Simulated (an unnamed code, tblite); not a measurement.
Forces on Cu(AsH3)(SMe) (CH₆AsCuS) at its PBE0-D4/def2-SVP geometry. The state is a singlet with charge 0.

The xTB rows come from tblite.

GFN1-xTB (tblite), largest force 0.82 eV/Å:

```xyz
10
positions Å, forces eV/Å
Cu    0.101    0.471    0.609    0.119   -0.210    0.163
As   -0.737    2.454   -0.180   -0.265    0.702   -0.208
H    -0.151    3.099   -1.417   -0.426   -0.190    0.645
H    -0.693    3.679    0.704   -0.103   -0.547   -0.598
H    -2.189    2.571   -0.585    0.769    0.122    0.156
S     0.908   -1.338    1.440   -0.129    0.195   -0.202
C     0.714   -2.528    0.067   -0.019   -0.433   -0.364
H    -0.340   -2.679   -0.212    0.330    0.069    0.105
H     1.112   -3.497    0.404   -0.099    0.361    0.005
H     1.277   -2.230   -0.831   -0.176   -0.070    0.297
```

GFN2-xTB (tblite), largest force 0.73 eV/Å:

```
Cu -0.064 0.141 -0.064
As -0.028 0.116 0.001
H -0.336 0.001 0.374
H -0.119 -0.264 -0.457
H 0.456 0.206 0.051
S 0.051 -0.303 -0.086
C 0.007 -0.595 -0.415
H 0.296 0.216 0.213
H -0.110 0.390 0.000
H -0.152 0.093 0.385
```

PBE0-D4/def2-TZVP (unnamed code), largest force 0.33 eV/Å:

```
Cu 0.081 -0.150 0.109
As -0.064 0.156 -0.062
H -0.020 -0.036 0.053
H 0.003 -0.063 -0.032
H 0.062 -0.015 0.019
S -0.094 0.046 -0.221
C -0.014 -0.243 -0.212
H 0.298 0.078 0.115
H -0.099 0.273 -0.059
H -0.152 -0.046 0.288
```

Wall times with 10 atoms in the input: PBE0-D4/def2-TZVP single point in the unnamed code, 5.5 s on 4 threads, on Arm Neoverse V1. The hosts were shared, and the unnamed code was a development build.
